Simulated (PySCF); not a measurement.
## How methods differ on the ionisation energy of Po

Po [Xe] 4f14 5d10 6s2 6p4 (3P) → Po⁺ [Xe] 4f14 5d10 6s2 6p3 (4S), as a difference of total energies. Computed with PySCF 2.14 in aug-cc-pwCVTZ-DK3 (11s10p8d5f1g, 125 functions), with scalar relativity by spin-free X2C-1e. Correlated levels: valence: [Xe] 4f14 5d10 frozen. The calculations carry no spin-orbit coupling.

| method | ionisation energy (eV) |
| --- | --- |
| UHF | 7.280 |
| MP2 (valence) | 7.935 |
| SCS-MP2 (valence) | 7.997 |
| CCSD (valence) | 8.053 |
| CCSD(T) (valence) | 8.087 |

Question: How much does correlation contribute at CCSD(T) (valence)?

Answer: 8.087 − (7.280) = 0.807 eV, measured against UHF.

Spin-orbit coupling is strong in these open shells (close to jj coupling). The scalar numbers leave it out and a first-order estimate fails, so it can dominate the gap to the real levels.

Errors of the correlated levels include the incompleteness of this basis and the frozen core.

For comparison: 8.418 eV (measured; NIST Atomic Spectra Database, ionization energies).
